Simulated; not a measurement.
Geometry (Å), basis 6-31G*:
```xyz
6

B     -0.80130     0.03717    -0.01325
N      0.63023    -0.02924     0.01042
H     -1.44494    -0.80677     0.54992
H     -1.34514     0.93620    -0.59604
H      1.20993     0.53957     0.63517
H      1.17508    -0.65021    -0.59574
```

Output of a run of the program:

```
WARN dft: RAYON_NUM_THREADS=1 ignored (pool sized by the plan → 1); use --threads N
Functional definition: PBE0
integrals: 0.01 GiB planned
406 factors; integrals over basis functions are off by at most 1.2e-3 eV
mean field: 0.10 GiB planned
mean field evaluation 1: about -2206.9059 eV, gradient 5.3e1 eV
mean field evaluation 2: about -2181.0115 eV, gradient 7.7e1 eV
mean field evaluation 4: about -2218.7956 eV, gradient 4.6e0 eV
mean field evaluation 8: about -2218.9840 eV, gradient 1.4e-1 eV
mean field evaluation 16: about -2218.9841 eV, gradient 1.0e-5 eV
mean field -2218.98413978 eV, -81.5461630555 hartree, gradient 1.0e-5 eV, S^2 0.756437; 0 other end points of the search recorded, 0 dependent functions left out
reference -2218.98415344 eV, -81.5461635574 hartree; 8, 7 occupied and 30, 31 virtual orbitals, 406 factors
Total energy: -2218.98415344 eV, -81.5461635574 hartree
```

Q: Write an input that produces this run.

A: Several could match; the one computed here: 
Input:
```yaml
crystal:
  periodic: [false, false, false]
  atoms:
    - {symbol: B, position_ang: [-0.80130280, 0.03717200, -0.01324711]}
    - {symbol: N, position_ang: [0.63022564, -0.02923583, 0.01041887]}
    - {symbol: H, position_ang: [-1.44493786, -0.80676648, 0.54991677]}
    - {symbol: H, position_ang: [-1.34513778, 0.93619658, -0.59604221]}
    - {symbol: H, position_ang: [1.20992710, 0.53957348, 0.63517377]}
    - {symbol: H, position_ang: [1.17508306, -0.65021282, -0.59574486]}
basis:
  gaussian:
    orbitals: 6-31G*
hamiltonian:
  xc: {name: PBE0}
total_charge: 1
magnetization: {spin_polarized: true, initial_magnetization: 1}
```
